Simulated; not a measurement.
`FB1CO1` + `C=[CH][SnH2][CH3]` → `B1CO1` + `C=[CH][SnH]([CH3])[F]` at 700 K and 1 bar (redistribution).

Gas-phase electronic energies from the program, PBE0-D4/def2-TZVP geometries. CCSD(T)/CBS adds triple-zeta CCSD(T) − MP2 to the extrapolated MP2 energy (def2 sets, frozen cores). Elements past krypton have def2 core potentials. For Sn outer-core shells are correlated without core-valence functions, which leaves a few kJ/mol of doubt a bond. Each species was taken in one conformer, which may not be the lowest.

```
                species  CCSD(T)/CBS energy (Eh)  H − E (kJ/mol)  S (J/(mol·K))
               `FB1CO1`               -239.05799           140.5          332.8
    `C=[CH][SnH2][CH3]`               -332.95755           322.9          483.2
                `B1CO1`               -139.80191           150.0          304.8
`C=[CH][SnH]([CH3])[F]`               -432.19683           316.7          519.3
```

H − E and S are ideal-gas, rigid-rotor, harmonic terms from PBE0-D4/def2-TZVP, for one conformer and one mirror image of each species. 1 Eh = 2625.50 kJ/mol, R = 8.31446 J/(mol·K).

Q: By hand: ΔE, ΔH, ΔS and ΔG.

A: ΔE = (-139.80191) + (-432.19683) − (-239.05799) − (-332.95755) = 0.01680 Eh = 44.1 kJ/mol. Δ(H − E) = 150.0 + 316.7 − 140.5 − 322.9 = 3.3, so ΔH = 47.4 kJ/mol. ΔS = 304.8 + 519.3 − 332.8 − 483.2 = 8.1 J/(mol·K). ΔG = 47.4 − 700 × (8.1)/1000 = 41.7 kJ/mol.

Q: By hand: the equilibrium constant, and the temperature at which ΔG would vanish if ΔH and ΔS stayed fixed.

A: log₁₀ K = −ΔG/(RT ln 10) = -3.1. ΔG = 0 at ΔH/ΔS = 5852 K, far beyond where these terms or the molecules hold.

The number of gas molecules stays the same, so ΔS is small and ΔH decides. A doubt of 5 kJ/mol in ΔE shifts log₁₀ K by 0.4 here. Other conformers and mirror images would add mixing entropy, several J/(mol·K) or more a flexible species. Modes under 60 cm⁻¹, often nearly free rotors, make the harmonic entropy too high. These are equilibria of isolated gas molecules and say nothing of rates. Largest T1 diagnostic: 0.016 (customary marks: 0.02 for closed shells, 0.045 for open ones).

Wall times of runs on species here (6 to 12 atoms): PBE0-D4/def2-TZVP relaxation (4 runs), 10 to 21 s each; PBE0-D4/def2-TZVP vibrational analysis (4 runs), 24 s to 1.9 min each. They ran on 2 to 4 threads of various AMD EPYC, Arm Neoverse and Intel Xeon processors. The hosts were shared with other jobs. The program was a development build.
